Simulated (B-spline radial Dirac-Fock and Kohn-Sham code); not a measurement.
M3 emission of Rn⁵⁺

System: Rn⁵⁺, configuration [Xe] 4f14 5d10 6s2 6p1.

Model: one-electron (LDA, Dirac) transition rates at Dirac-Fock energies. Program: a radial B-spline solver.

```
      line  multipole  energy (eV)  width (meV)  share (%)
     M3-M4         E1        522.1        0.141      0.155
     M3-M5         E1        650.1         2.58       2.84
     M3-N1         E1       2438.5         13.7       15.1
     M3-N2         E2       2582.3       0.0419     0.0462
     M3-N3         E2       2739.6       0.0352     0.0388
     M3-N4         E1       2972.0         6.81       7.49
Mγ (M3-N5)         E1       3001.3         52.0       57.3
     M3-N6         E2       3307.1        0.105      0.115
     M3-N7         E2       3313.9        0.621      0.683
     M3-O1         E1       3322.1         3.24       3.57
     M3-O4         E1       3489.8         1.24       1.37
     M3-O5         E1       3494.3         9.62       10.6
     M3-P1         E1       3526.4        0.680      0.748
```

The listed lines hold 100.0 % of the radiative rate. The radiative width is 0.0908 eV in the length form and 0.0902 eV in the velocity form; the two differ because the transition energies are not eigenvalue differences of the potential that gave the orbitals.

Values without a named source are computed, but for edge energies of neutral atoms, which are taken from tables.
